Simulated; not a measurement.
Results of a calculation; reference values are marked as such.
Fractional charge and spin in the 6d shell of bohrium: the spin-up occupation runs from 2 to 3 and the spin-down occupation from 0 to 1; the fullest corner is Bh3+, [Rn] 5f14 6d(up 3, down 1). Level of theory: scalar-relativistic Kohn-Sham, LDA (Slater exchange, Perdew-Wang correlation), spin-polarised, spherical densities, point nucleus (a radial shooting solver on a logarithmic mesh with Libxc functionals). Energy (eV) minus the two flat planes that join the four corners (they meet along the diagonal where the two added fractions sum to one electron); zero is where a piecewise linear energy would lie.

\begin{tabular}{lrrrrr}
down \ up & 2 & 2.25 & 2.5 & 2.75 & 3 \\ \hline
0 & 0.000 & -1.126 & -1.495 & -1.116 & 0.000 \\
0.25 & -1.096 & -1.429 & -1.016 & 0.132 & -1.023 \\
0.5 & -1.456 & -1.007 & 0.175 & -0.948 & -1.358 \\
0.75 & -1.088 & 0.131 & -0.959 & -1.336 & -1.014 \\
1 & 0.000 & -1.053 & -1.397 & -1.042 & 0.000 \\
\end{tabular}

Corners above the fullest one (they belong to Bh4+ and the next ion): (up 3, down 0) 35.901 eV, (up 2, down 1) 37.267 eV, (up 2, down 0) 85.288 eV. With half an added electron in each spin the energy lies 0.175 eV from the planes, and with half an added electron in spin up alone -1.495 eV. The planes are only a guide here: the flat-plane condition holds for ground states with one frontier orbital, while this shell is degenerate and averaged over m.

Timing: 25 timed runs behind this needed 0.38 to 0.4 s of wall time each (median 0.39 s), on one thread (processor not recorded).
